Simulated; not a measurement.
Reactions of CH6ClFSi2 (`C[SiH](Cl)[SiH2]F`).

Isolated molecules relaxed with PBE0-D4/def2-TZVP; ΔE leaves out vibrations. CBS: MP2 limit from def2 TZ/QZ plus the TZ coupled-cluster correction, frozen cores. This one scheme is used for every species. Functionals use def2-TZVPP. Elements past krypton have def2 core potentials. For Te outer-core shells are correlated without core-valence functions, which leaves a few kJ/mol of doubt a bond. One conformer a species, not always the lowest. Close contacts that the SMILES don't draw, and that count in the energies: Al···Cl 2.52 Å in `C[SiH](Cl)[SiH2][AlH2]`; Cl···B 2.25 Å in `B[SiH2][SiH](C)Cl`.

```csv
reaction,ωB97M-V (kJ/mol),PBE0-D4 (kJ/mol),CCSD(T)/CBS(def2) (kJ/mol)
`C[SiH](Cl)[SiH2]F` → `C[SiH2][SiH](F)Cl`,-11,-10,-9
`C[SiH](Cl)[SiH2]F` → `C[SiH](F)Cl` + `[SiH2]`,196,225,206
`C[SiH](Cl)[SiH2]F` + H₂O → `C[SiH](Cl)[SiH2]O` + H–F,40,37,40
`C[SiH](Cl)[SiH2]F` + `O[SiH2]N[SiH2][AlH2]` → `C[SiH](Cl)[SiH2][AlH2]` + `O[SiH2]N[SiH2]F`,-90,-88,-85
`C[SiH](Cl)[SiH2]F` + CH₄ → `C[SiH](C)[SiH2]F` + HCl,108,106,107
`C[SiH](Cl)[SiH2]F` → `F[SiH2]Cl` + `C[SiH]`,213,240,221
`C[SiH](Cl)[SiH2]F` → `F[SiH2]C[SiH2]Cl`,-24,-11,-21
`C[SiH](Cl)[SiH2]F` + `OC=S` → `C[SiH](Cl)OC=S` + `F[SiH3]`,-110,-90,-109
`C[SiH](Cl)[SiH2]F` + BH₃ → `B[SiH2][SiH](C)Cl` + H–F,132,108,132
`C[SiH](Cl)[SiH2]F` + `OC[TeH]` → `OC[Te][SiH2]F` + `C[SiH2]Cl`,-73,-67,-74
```

Largest T1 diagnostic: 0.018, for `OC=S`.

Wall times of runs on species here (2 to 14 atoms): PBE0-D4/def2-TZVPP single point (24 runs), 0.15 to 7.5 s each; wB97M-V/def2-TZVPP single point (24 runs), 0.55 to 27 s each; PBE0-D4/def2-TZVP relaxation (24 runs), 0.65 to 85 s each; CCSD(T)/def2-TZVPP single point (24 runs), 0.25 s to 24 min each. They ran on 2 to 4 threads of various AMD EPYC, Arm Neoverse and Intel Xeon processors (where recorded). Some hosts were shared, and the program was a development build.
